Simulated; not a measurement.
Calculated with an electronic-structure code (gas phase, PBE0-D4/def2-TZVP geometries, no zero-point term in ΔE). CCSD(T)/CBS is the MP2 limit (def2-TZVPP, def2-QZVPP) plus CCSD(T) − MP2 in def2-TZVPP, frozen cores. This one scheme is used for every species. Functionals use def2-TZVPP. B3LYP here is the variant with VWN-RPA as its local correlation; programs differ in this. Each species was taken in one conformer, which may not be the lowest.

Reaction (ligand exchange at the Si–Cl bond): `O[SiH](S)Cl` + CH₃OH → `CO[SiH](O)S` + HCl

`O[SiH](S)Cl`:

Cartesian coordinates in Å:
```
O -0.661 -0.840 1.304
Si 0.295 -0.304 0.101
S 0.058 1.804 -0.061
Cl -0.173 -1.153 -1.711
H -1.592 -0.610 1.277
H 1.659 -0.733 0.447
H 0.414 1.836 -1.356
```

CH₃OH:

```xyz
6

C    -0.271    0.053   -0.225
O     1.051   -0.237    0.166
H    -0.299    0.012   -1.314
H    -0.589    1.056    0.086
H    -0.992   -0.679    0.162
H     1.100   -0.204    1.124
```

`CO[SiH](O)S`:

Z-matrix (Å, degrees):
```
C
O 1 1.411
H 1 1.091 2 108.1
H 1 1.095 2 111.4 3 119.2
H 1 1.095 2 111.1 3 -119.4
Si 2 1.636 1 124.1 3 178.7
S 6 2.124 2 113.6 1 -59.7
O 6 1.632 2 105.5 1 179.8
H 6 1.482 2 110.4 1 57.2
H 7 1.345 6 93.6 2 -64.3
H 8 0.960 6 115.7 2 -22.2
```

HCl:

Z-matrix (Å, degrees):
```
Cl
H 1 1.279
```

```
             level  ΔE (eV)
           PBE0-D4     0.01
           ωB97M-V    -0.06
            r2SCAN    -0.03
             B3LYP    -0.05
     HF/def2-QZVPP    -0.12
    MP2/def2-QZVPP    -0.06
SCS-MP2/def2-QZVPP    -0.08
      HF/CBS(def2)    -0.12
```

**Question.** What does CCSD(T)/CBS give? (Estimate.)

**Answer.** Computed: -0.07 eV. The listed levels differ from it by 0.08, 0.01, 0.04, 0.02, -0.05, 0.01, -0.01, -0.05 eV.

Largest T1 diagnostic among the species: 0.011.

CCSD(T)/CBS has its own doubt, a few kJ/mol and more with outer-core shells, so smaller differences from it don't rank the levels.

Wall times of runs on species here (2 to 11 atoms): PBE0-D4/def2-TZVPP single point (4 runs), 0.2 to 4.2 s each on 2 to 4 threads; B97M-V/def2-TZVPP single point (3 runs), 0.7 to 12 s each on 2 threads; MP2/def2-QZVPP single point (2 runs), 19 to 25 s each on 2 to 4 threads; PBE0-D4/def2-TZVP relaxation (4 runs), 0.65 s to 2.1 min each on 2 to 4 threads; CCSD(T)/def2-TZVPP single point (4 runs), 0.25 s to 3.3 min each on 2 to 4 threads; CCSD(T)/def2-QZVPP single point (2 runs), 0.95 to 87 s each on 2 threads. The processor was Arm Neoverse V1 (where recorded). Some hosts were shared, and the program was a development build.
